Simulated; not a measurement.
The numbers below are computed, except where a source is named.
Coulomb parameter of the 5f shell of the berkelium ion Bk+ in the model configuration [Rn] 5f9 7s1, as a second difference U = [E(n + 0.5) + E(n - 0.5) - 2 E(n)] / (0.5)^2 with all orbitals relaxed. "Bare": the charge of the atom changes with n. "Screened": the 7s shell takes up the change at fixed total charge, which measures U(5f,5f) + U(7s,7s) - 2 U(5f,7s). Level of theory: Dirac Kohn-Sham, PBE, spin-unpolarised, spherical densities, point nucleus; open shells are shared between the two j in proportion to 2j + 1 (a radial shooting solver on a logarithmic mesh with Libxc functionals).

[
 {"case": "start", "configuration": "[Rn] 5f9 7s1", "E - E(n) (eV)": "0.000"},
 {"case": "bare +0.5", "configuration": "[Rn] 5f9.5 7s1", "E - E(n) (eV)": "-3.546"},
 {"case": "bare -0.5", "configuration": "[Rn] 5f8.5 7s1", "E - E(n) (eV)": "6.510"},
 {"case": "screened +0.5", "configuration": "[Rn] 5f9.5 7s0.5", "E - E(n) (eV)": "0.078"},
 {"case": "screened -0.5", "configuration": "[Rn] 5f8.5 7s1.5", "E - E(n) (eV)": "0.794"}
]

U(bare) = 11.854 eV, U(screened by 7s) = 3.488 eV.

Timing: 5 timed runs behind this took 0.2 to 0.21 s of wall time each (median 0.21 s), on one thread (processor not recorded).
